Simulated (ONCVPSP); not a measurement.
**neptunium, ONCV: configuration errors across variants**

```json
{
 "Element": "neptunium",
 "Generator": "ONCVPSP 4.0.1",
 "Type": "optimised norm-conserving Vanderbilt (ONCV)",
 "Functional": "PBEsol",
 "Relativity": "scalar-relativistic",
 "Frozen core": "[Xe] 4f14",
 "Valence charge": "25",
 "Reference configuration": "5d10 5f4 6s2 6p6 6d1 7s2",
 "Partial waves": "6s+7s: rc 2.70 bohr, ncon 4, nbas 8, qcut 5.5 1/bohr, 3 projectors, debl 2 Ha; 6p: rc 3.00 bohr, ncon 4, nbas 7, qcut 5.1 1/bohr, 2 projectors, debl 3 Ha; 5d+6d: rc 1.20 bohr, ncon 3, nbas 7, qcut 13.8 1/bohr, 2 projectors; 5f: rc 1.85 bohr, ncon 4, nbas 9, qcut 7.8 1/bohr, 2 projectors, debl 3.5 Ha",
 "Local potential": "polynomial inside 0.85 bohr (lpopt 4, dvloc0 3 Ha)",
 "Core correction": "Teter function, fcfact 4.5, rcfact 1.75"
}
```

All-electron excitation energies from the reference (eV): (1) 5d10 5f4 6s2 6p6 6d1 7s1 6.856; (2) 5d10 5f4 6s2 6p6 6d1 7s0 19.093; (3) 5d10 5f3 6s2 6p6 6d2 7s1 10.572.

1 further variants failed, have other tests or too few solved ones, and are left out.

A true bound ghost makes a file unfit for plane-wave use even where its test errors are small: the radial tests pick states by their node count and pass the ghost by.

Errors AE − PS in meV (a dash: test not solved or not reliable):

```json
{"change": "base", "(1)": "-4.3", "(2)": "-13", "(3)": "+145", "bound ghosts": "s, p, f", "GHOST(+) flags above zero": "none"}
{"change": "s: qcut 3.3", "(1)": "-4.8", "(2)": "-17", "(3)": "+142", "bound ghosts": "s, p, f", "GHOST(+) flags above zero": "none"}
{"change": "s: qcut 4.1", "(1)": "-4.6", "(2)": "-15", "(3)": "+143", "bound ghosts": "s, p, f", "GHOST(+) flags above zero": "none"}
{"change": "s: qcut 5.1", "(1)": "-4.4", "(2)": "-13", "(3)": "+145", "bound ghosts": "s, p, f", "GHOST(+) flags above zero": "none"}
{"change": "s: qcut 6.3", "(1)": "-4.1", "(2)": "-12", "(3)": "+145", "bound ghosts": "s, p, f", "GHOST(+) flags above zero": "none"}
{"change": "s: qcut 8.3", "(1)": "-4.1", "(2)": "-11", "(3)": "+145", "bound ghosts": "s, p, f", "GHOST(+) flags above zero": "none"}
```

Task: Give the same row for: s: qcut 6.

Result: -4.2, -12, +145; bound ghosts: s, p, f; GHOST(+) flags above zero: none.

Timing: 7 timed runs behind this needed 6.6 to 7.5 s of wall time each (median 7.1 s), on one thread (processor not recorded).
